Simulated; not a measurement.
Program: an electronic-structure code. Geometries: PBE0-D4/def2-TZVP. ΔE: electronic, gas phase. CBS: MP2 limit from def2 TZ/QZ plus the TZ coupled-cluster correction, frozen cores. This one scheme is used for every species. Functionals use def2-TZVPP. HSE06 is defined as in plane-wave codes. Elements past krypton have def2 core potentials. For Sn outer-core shells are correlated without core-valence functions, which leaves a few kJ/mol of doubt a bond. Each species was taken in one conformer, which may not be the lowest.

Reaction (formal exchange of groups at the Sn–S bond): `[NH2][Sn][SH]` + `CN([SiH3])[SiH3]` → `[NH2][Sn][N]([SiH3])[SiH3]` + CH₃SH

| level | ΔE (eV) |
| --- | --- |
| revPBE-D4 | 0.23 |
| r2SCANh-D4 | 0.24 |
| PBE0 | 0.30 |
| HSE06 | 0.30 |
| BHLYP | 0.32 |
| RPA@PBE/def2-TZVPP | 0.13 |
| SCS-MP2/def2-TZVPP | 0.13 |
| CCSD(T)/def2-TZVPP | 0.14 |

(1) What does CCSD(T)/CBS give? (Estimate.)

Largest T1 diagnostic among the species: 0.016.

## Answers

(1) The calculation gave: +0.14 eV. The listed levels differ from it by 0.09, 0.10, 0.16, 0.16, 0.18, -0.01, -0.01, 0.00 eV.

Leaving LDA and LC-ωPBE aside and taking each functional with its dispersion term where it has one, the values, not all of them listed here, spread over 0.05 eV, from ωB97M-V to HSE06-D4. The D4 term adds −0.08 eV with B3LYP and −0.04 eV with PBE0; it sums over pairs of atoms, weighted by their polarisabilities, and B3LYP, whose exchange is more repulsive, gets the larger term. In def2-TZVPP, CCSD(T) changes the Hartree–Fock value by −0.20 eV (the triples alone add −0.03 eV) and MP2 changes it by −0.23 eV.

B3LYP here is the variant with VWN-RPA as its local correlation; programs differ in this.

CCSD(T)/CBS has its own doubt, a few kJ/mol and more with outer-core shells, so smaller differences from it don't rank the levels.

Wall-clock times of runs on species here (6 to 13 atoms): LC-wPBE/def2-TZVPP single point (2 runs), 0.4 to 2.5 s each on 4 threads; PBE0-D4/def2-TZVPP single point (4 runs), 0.35 to 3.2 s each on 2 to 4 threads; wB97M-V/def2-TZVPP single point (4 runs), 1.1 to 10 s each on 2 to 4 threads; PBE0-D4/def2-TZVP vibrational analysis (4 runs), 7.5 s to 2.8 min each on 2 to 4 threads. They ran on Intel Xeon 6975P-C or Intel Xeon Platinum 8488C (where recorded). Some hosts were shared with other jobs. The program was a development build.
